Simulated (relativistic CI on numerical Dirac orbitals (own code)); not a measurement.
Electric-dipole transitions in Fl LXXIX

Computed by Dirac-Coulomb-Breit CI, KLI orbitals optimised for each configuration, model QED, unscaled Slater integrals (own radial code, finite nucleus).

Configuration list (outside the closed core [Ar] 3d10): 4s2 4p6, 4s2 4p5 4d, 4s2 4p5 4f, 4s 4p6 4d, 4s 4p6 4f, 4s2 4p5 5s, 4s2 4p5 5p, 4p6 4d 4f, 4s2 4p5 5d, 4s 4p6 5s, 4s2 4p5 5f, 4s2 4p5 5g, 4s 4p6 5p, 4s2 4p5 6s, 4p6 4f 5s, 4s 4p6 5d, 4s2 4p5 6p, 4s 4p6 5f, 4s2 4p5 6d, 4s 4p6 5g, 4s2 4p5 6f, 4p6 4d2, 4p5 4d3, 4p5 4d2 4f, 4p5 4d2 5s, 4p5 4d2 5p, 4p6 4f2, 4p5 4d 4f2, 4p5 4f3, 4p5 4f2 5s, 4p5 4f2 5p, 4p6 4d 5s, 4p5 4d 4f 5s, 4p5 4d 5s2, 4p5 4d 5s 5p. Double excitations out of closed p, d and f shells are left out; levels of such configurations are missing from the list, as are those of other unlisted configurations, and high levels can miss mixing partners. These lack a partner that the ground configuration has and come out too high: 4s2 4p5 5d, 4s2 4p5 5f, 4s2 4p5 5g, 4s2 4p5 6s, 4s2 4p5 6p.

| λ vac (Å) | Lower | Upper | A (s⁻¹) | E lower (10³ cm⁻¹) | E upper (10³ cm⁻¹) |
| --- | --- | --- | --- | --- | --- |
| 4.3723 | 4s2 4p6 1S_0 [1] | 4s2 4p5 5d 1P°_1 [47] | 1.15e+14 | 0.0 | 22871.0 |
| 4.6222 | 4s2 4p5 4d 3D°_2 [5] | 4s2 4p5 5f 3F_3 [53] | 8.50e+13 | 2556.8 | 24191.6 |
| 4.6252 | 4s2 4p5 4d 3F°_3 [4] | 4s2 4p5 5f 3G_4 [51] | 1.06e+14 | 2532.9 | 24153.6 |
| 4.8915 | 4s2 4p5 4d 3F°_4 [6] | 4s2 4p5 5f 3G_5 [54] | 1.18e+14 | 3932.6 | 24376.1 |
| 4.8938 | 4s2 4p5 4d 1D°_2 [7] | 4s2 4p5 5f 1F_3 [56] | 9.70e+13 | 3971.4 | 24405.3 |
| 4.8939 | 4s2 4p5 4d 3F°_3 [21] | 4s2 4p5 5f 3G_4 [220] | 1.18e+14 | 12363.1 | 32796.5 |
| 4.9070 | 4s2 4p5 4d 3D°_3 [8] | 4s2 4p5 5f 3F_4 [57] | 1.04e+14 | 4048.7 | 24427.5 |
| 5.4047 | 4s2 4p5 4f 3G_3 [26] | 4s2 4p5 5g 3H°_4 [261] | 2.02e+14 | 15230.2 | 33732.6 |
| 5.4127 | 4s2 4p5 4f 3D_1 [10] | 4s2 4p5 5g 3F°_2 [60] | 1.69e+14 | 6813.4 | 25288.6 |
| 5.4222 | 4s2 4p5 4f 3D_2 [12] | 4s2 4p5 5g 3F°_3 [62] | 1.58e+14 | 6903.5 | 25346.1 |
| 5.4233 | 4s2 4p5 4f 3G_4 [11] | 4s2 4p5 5g 3H°_5 [61] | 2.01e+14 | 6887.7 | 25326.8 |
| 5.4251 | 4s2 4p5 4f 3F_3 [13] | 4s2 4p5 5g 3G°_4 [63] | 1.80e+14 | 6940.4 | 25373.4 |
| 5.4281 | 4s2 4p5 4f 3F_2 [27] | 4s2 4p5 5g 3G°_3 [262] | 1.92e+14 | 15340.1 | 33762.8 |
| 5.5203 | 4s2 4p5 4f 3G_4 [29] | 4s2 4p5 5g 3H°_5 [267] | 2.04e+14 | 15730.3 | 33845.3 |
| 5.5215 | 4s2 4p5 4f 3D_3 [28] | 4s2 4p5 5g 3F°_4 [265] | 1.98e+14 | 15722.3 | 33833.2 |
| 5.5300 | 4s2 4p5 4f 3G_5 [14] | 4s2 4p5 5g 3H°_6 [64] | 2.04e+14 | 7322.8 | 25405.9 |
| 5.5309 | 4s2 4p5 4f 1F_3 [15] | 4s2 4p5 5g 1G°_4 [66] | 1.87e+14 | 7374.0 | 25454.1 |
| 5.5381 | 4s2 4p5 4f 3F_4 [16] | 4s2 4p5 5g 3G°_5 [68] | 1.91e+14 | 7425.4 | 25482.2 |
| 5.5424 | 4s2 4p5 4f 1D_2 [17] | 4s2 4p5 5g 1F°_3 [67] | 1.83e+14 | 7428.0 | 25470.8 |
| 6.1794 | 4s2 4p6 1S_0 [1] | 4s2 4p5 5s 1P°_1 [31] | 6.19e+13 | 0.0 | 16182.7 |
| 8.9825 | 4s2 4p6 1S_0 [1] | 4s2 4p5 4d 3D°_1 [19] | 5.93e+13 | 0.0 | 11132.7 |
| 9.5661 | 4s2 4p5 4d 1D°_2 [7] | 4s 4p6 4d 1D_2 [25] | 2.61e+13 | 3971.4 | 14425.0 |
| 9.6237 | 4s2 4p5 4d 3F°_3 [4] | 4s 4p6 4d 3D_2 [23] | 4.55e+13 | 2532.9 | 12923.9 |
| 9.6377 | 4s2 4p5 4f 3G_4 [11] | 4s 4p6 4f 3F°_3 [35] | 4.24e+13 | 6887.7 | 17263.7 |
| 9.6390 | 4s2 4p5 4f 3G_5 [14] | 4s 4p6 4f 3F°_4 [36] | 4.08e+13 | 7322.8 | 17697.3 |
| 9.6428 | 4s2 4p5 4d 3F°_4 [6] | 4s 4p6 4d 3D_3 [24] | 4.09e+13 | 3932.6 | 14303.1 |
| 9.6629 | 4s2 4p5 4d 3P°_1 [3] | 4s 4p6 4d 3D_1 [22] | 2.82e+13 | 2517.9 | 12866.8 |
| 22.963 | 4s2 4p5 4d 3F°_3 [4] | 4s2 4p5 4f 3G_4 [11] | 2.34e+12 | 2532.9 | 6887.7 |
| 23.189 | 4s2 4p6 1S_0 [1] | 4s2 4p5 4d 1P°_1 [9] | 6.63e+12 | 0.0 | 4312.3 |
| 29.497 | 4s2 4p5 4d 3F°_4 [6] | 4s2 4p5 4f 3G_5 [14] | 1.20e+12 | 3932.6 | 7322.8 |

Terms are leading LS components. Brackets give the number of a level in order of energy, since labels repeat. The list gives strong lines, with weight on those to low levels, without lines whose two gauges differ by over a factor of 2.5, among the lowest 400 of 2891 levels, so that lines to higher ones, which can be the strongest, are missing. Levels whose partners in the same complex of configurations lie outside the list can be far off, and so can their lines. Rates are taken at the computed energies, electric ones in the length gauge.

At this charge energies of transitions that change n are usually good to better than 1 %, and those within a shell (Δn = 0) to a few per cent.

LS names give the leading component of a level, which can be under half, so a name can repeat, a term be missing and a line seem to break the LS rules.

Timing: the run behind this took 4.7 s of wall time on one thread of Intel Xeon Platinum 8375C (Ice Lake). The host was shared, so the time is rough.
